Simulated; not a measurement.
Compare A (`C[SiH2]CF`) with its isomer B (`CC(F)[SiH3]`).

Computed with an electronic-structure code on PBE0-D4/def2-TZVP structures; ΔE is electronic, products minus reactants. CBS: MP2 limit from def2 TZ/QZ plus the TZ coupled-cluster correction, frozen cores. DFT in def2-TZVPP. B3LYP here is the variant with VWN-RPA as its local correlation; programs differ in this. Each species was taken in one conformer, which may not be the lowest.

(1) Which isomer does CCSD(T)/CBS put lower? Give the gap. (Best estimate.)

(2) Give E(B) − E(A) in kcal/mol with CCSD(T)/def2-SVP, MP2/def2-TZVPP, BLYP-D4, PBE-D4, CCSD(T)/def2-TZVPP, B3LYP-D4, r2SCAN-D4. (Estimate.)

(3) Does the order hold for the free energy at 298.15 K (harmonic terms from PBE0-D4)? (Estimate.)

Largest T1 diagnostic: 0.011.

Answers

(1) The calculation gave: A, by 7.4 kcal/mol.

(2) The program gave: CCSD(T)/def2-SVP 4.1, MP2/def2-TZVPP 7.7, BLYP-D4 7.3, PBE-D4 7.5, CCSD(T)/def2-TZVPP 7.2, B3LYP-D4 7.5, r2SCAN-D4 7.8. None reverses the order clearly.

(3) The program gave: Yes: G(B) − G(A) = +7.2 kcal/mol, for one conformer each.

Leaving LDA and LC-ωPBE aside and taking each functional with its dispersion term where it has one, the values, not all of them listed here, spread over 0.7 kcal/mol, from ωB97X-V to B97M-V. LDA lies −1.3 kcal/mol from PBE without D4. At CCSD(T), def2-SVP lies −3.3 kcal/mol from the extrapolated value and def2-TZVPP −0.2 kcal/mol.

Wall times of runs on species here (11 atoms): BLYP-D4/def2-TZVPP single point (2 runs), 2.8 to 3 s each; CCSD(T)/def2-SVP single point (2 runs), 5 to 6 s each; wB97X-V/def2-TZVPP single point (2 runs), 12 s each; CCSD(T)/def2-TZVPP single point (2 runs), 7.9 to 8.8 min each. They ran on 2 threads of Arm Neoverse V1. The hosts were shared, so the times are rough. The program was a development build.
